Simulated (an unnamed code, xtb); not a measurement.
## Ranking isomers of C4H8FNO

6 gas-phase structures of C4H8FNO, from a drawn sample of its isomers (lower ones may exist). Each was relaxed with GFN2-xTB; where two conformers were screened, the lower at r2SCAN-D4/def2-SVP is listed:

A. `C[C@H](F)CC(N)=O`, a singlet
B. `[H]/N=C(/C)COCF`, a singlet
C. `CNC(=O)CCF`, a singlet
D. `CNC(=O)[C@H](C)F`, a singlet
E. `[H]/N=C\C[C@@H](F)OC`, a singlet
F. `CC[C@H](F)C(N)=O`, a singlet

Task: Make a reasoned guess at their ranking by r2SCAN-D4/def2-SVP single-point energy.

Result: Calculated order at r2SCAN-D4/def2-SVP: A (0.000), F (0.052), D (0.208), C (0.414), B (1.646), E (1.768) eV.

Energies above the lowest of each column, in eV; the last columns are at PBE0-D3(BJ)/def2-SVP geometries and were run for some of them only (a dash: not run or not comparable):

```
structure  GFN2-xTB  HF/STO-3G  r2SCAN-D4/def2-SVP  PBE0-D3(BJ)/def2-SVP  CCSD(T)/def2-SVP + ΔMP2/def2-TZVPP
        A     0.000      0.000               0.000                 0.000                               0.000
        F     0.096      0.046               0.052                 0.063                               0.067
        D     0.007      0.063               0.208                 0.220                               0.278
        C     0.051      0.139               0.414                 0.361                               0.423
        B     1.105      0.687               1.646                     –                                   –
        E     1.276      0.777               1.768                     –                                   –
```

Every level run on A puts it lowest or level with the lowest. Flexible structures stand in one conformer each, not always the lowest. Frequencies (GFN2-xTB) were run for A, C, D, F alone. ΔMP2 is the change of the MP2 energy from the smaller to the larger basis.

Over these structures GFN2-xTB departs from r2SCAN-D4/def2-SVP by 0.206 eV on average once a common shift is removed. The r2SCAN-D4/def2-SVP energy: about 1.8 s on a shared host (unnamed code).

Hardware for the timed runs behind this: 4 threads of Arm Neoverse V1. The machines were shared with other jobs. The unnamed code was a development build.
